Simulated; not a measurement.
Sc, 21 electrons, occupied as [Ne] 3s2 3p5 3d1 4s2 4p1 (not the ground configuration).

All-electron calculation, Dirac Kohn-Sham, RPBE, spin-unpolarised, spherical densities, point nucleus; open shells fill j = l - 1/2 first. Program: a radial shooting solver on a logarithmic mesh with Libxc functionals.

Energy parts (eV):
part                      energy
total                 -20760.868
kinetic                20944.537
electron-nucleus      -49190.852
Hartree                 8538.118
exchange-correlation   -1052.670

Orbitals (lengths in bohr, moments of r in powers of bohr; r(max) is where P^2 peaks):
\begin{tabular}{lrrrrrr}
orbital & occ. & eigenvalue (eV) & <r^4> & r(max) & <1/r> & <r^2> \\ \hline
1s1/2 & 2 & -4408.412 & 0.0001325 & 0.04779 & 20.78 & 0.007172 \\
2s1/2 & 2 & -484.3485 & 0.03428 & 0.2834 & 4.312 & 0.1392 \\
2p1/2 & 2 & -401.2896 & 0.02764 & 0.2309 & 4.238 & 0.1154 \\
2p3/2 & 4 & -396.6400 & 0.02845 & 0.2330 & 4.189 & 0.1172 \\
3s1/2 & 2 & -62.6668 & 2.634 & 0.9201 & 1.328 & 1.283 \\
3p1/2 & 2 & -41.1857 & 3.841 & 0.9525 & 1.212 & 1.494 \\
3p3/2 & 3 & -40.6464 & 3.939 & 0.9583 & 1.202 & 1.513 \\
3d3/2 & 1 & -8.8892 & 18.70 & 1.018 & 0.8957 & 2.767 \\
3d5/2 & 0 & -8.8467 & 18.87 & 1.020 & 0.8937 & 2.779 \\
4s1/2 & 2 & -5.9481 & 257.1 & 2.861 & 0.3912 & 12.66 \\
4p1/2 & 1 & -2.5673 & 785.7 & 3.476 & 0.3042 & 21.20 \\
4p3/2 & 0 & -2.5323 & 805.7 & 3.494 & 0.3022 & 21.46 \\
\end{tabular}

The highest occupied level is 4p1/2 at -2.567 eV. The configuration is held as typed, so some empty levels lie below it. Summed over all electrons, <r^2> = 60.37 bohr^2, which gives a Langevin (diamagnetic) susceptibility term of -47.8 x 10^-6 cm^3/mol.

The run behind this needed 0.15 s on one thread (processor not recorded).
